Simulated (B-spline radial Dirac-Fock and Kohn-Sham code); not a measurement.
Ionisation of each subshell: Ac

System: atomic actinium, [Rn] 5f1 7s2 (not the ground configuration); nuclear rms radius 5.6697 fm (A = 227).

Input file task.json (cfg lists n, l and occupation; rrms is the nuclear radius in fm):

```json
{"items": [{
  "Z": 89,
  "q": 0,
  "cfg": [[1, 0, 2], [2, 0, 2], [2, 1, 6], [3, 0, 2], [3, 1, 6], [3, 2, 10], [4, 0, 2], [4, 1, 6], [4, 2, 10], [4, 3, 14], [5, 0, 2], [5, 1, 6], [5, 2, 10], [5, 3, 1], [6, 0, 2], [6, 1, 6], [7, 0, 2]],
  "A": 227,
  "rrms": 5.6697,
  "do": ["binding"]
}]}
```

Launch: `python xray_run.py task.json out`

The computed values come from a radial finite-basis atomic code: Dirac-Fock (average of configuration) total-energy differences with a finite nucleus, the Breit interaction including its frequency dependence, and self-energy and vacuum-polarisation corrections. Correlation energy is missing from these numbers. Energies are counted from the vacuum level.

All terms are in eV, carry their sign (relaxation lowers the binding energy) and add up to the binding energy; ⟨r⟩ is the mean radius of the orbital in the initial state.

```
subshell  −ε (Koopmans)  relaxation    Gaunt  retardation  self-energy  vacuum polarisation  binding energy  ⟨r⟩ (bohr)
       K       107521.7     -110.25  -473.07        45.40      -298.77                71.17        106756.2       0.014
      L1        20015.2      -69.73   -56.42         4.31       -47.74                10.90         19856.5       0.059
      L2        19250.1      -75.27   -95.58         9.40        -3.42                 1.11         19086.3       0.048
      L3        15996.2      -69.85   -61.61        14.38        -4.29                -0.33         15874.5       0.058
      M1         5075.4      -43.40   -10.94         0.81       -11.21                 2.53          5013.2       0.154
      M2         4729.4      -44.88   -18.70         1.53        -1.08                 0.28          4666.6       0.146
      M3         3978.3      -41.89   -11.60         2.86        -1.13                -0.10          3926.4       0.163
      M4         3427.9      -45.42    -8.33         0.80         0.73                -0.11          3375.5       0.141
      M5         3274.2      -44.43    -5.80         0.87         0.33                -0.11          3225.0       0.146
      N1         1309.1      -24.64    -2.44         0.18        -2.94                 0.67          1280.0       0.337
      N2         1153.9      -24.73    -4.27         0.34        -0.23                 0.07          1125.1       0.337
      N3          959.0      -23.13    -2.38         0.67        -0.25                -0.03           933.9       0.371
      N4          709.0      -23.30    -1.30         0.11         0.21                -0.03           684.7       0.370
      N5          672.6      -22.82    -0.72         0.13         0.11                -0.03           649.3       0.381
      N6          343.7      -23.38     0.13        -0.08         0.17                -0.02           320.6       0.375
      N7          334.7      -23.13     0.39        -0.08         0.14                -0.02           312.0       0.381
      O1          298.7      -15.02    -0.52         0.03        -0.69                 0.16           282.7       0.719
      O2          237.8      -14.66    -0.86         0.06        -0.04                 0.01           222.3       0.753
      O3          194.2      -13.88    -0.44         0.14        -0.04                -0.01           179.9       0.828
      O4          101.9      -12.79    -0.15         0.01         0.04                -0.01           89.00       0.945
      O5          95.42      -12.56    -0.06         0.01         0.03                -0.01           82.84       0.974
    O6,7           0.86        0.00     0.00         0.00         0.00                 0.00            0.86      17.329
      P1          55.64       -8.86    -0.15         0.02        -0.14                 0.03           46.53       1.619
      P2          36.33       -8.09    -0.19         0.02        -0.02                 0.00           28.06       1.806
      P3          28.77       -7.29    -0.13         0.03        -0.02                 0.00           21.37       2.026
      Q1           8.91       -3.15    -0.09         0.01        -0.04                 0.01            5.66       4.114
```

For the deepest level, K (1s), the Breit terms make up -0.401 % of the binding energy, QED -0.213 % and orbital relaxation -0.103 %.

Spin-orbit splittings: 2p 3211.8 eV, 3p 740.2 eV, 3d 150.5 eV, 4p 191.2 eV, 4d 35.43 eV, 4f 8.58 eV, 5p 42.35 eV, 5d 6.16 eV.
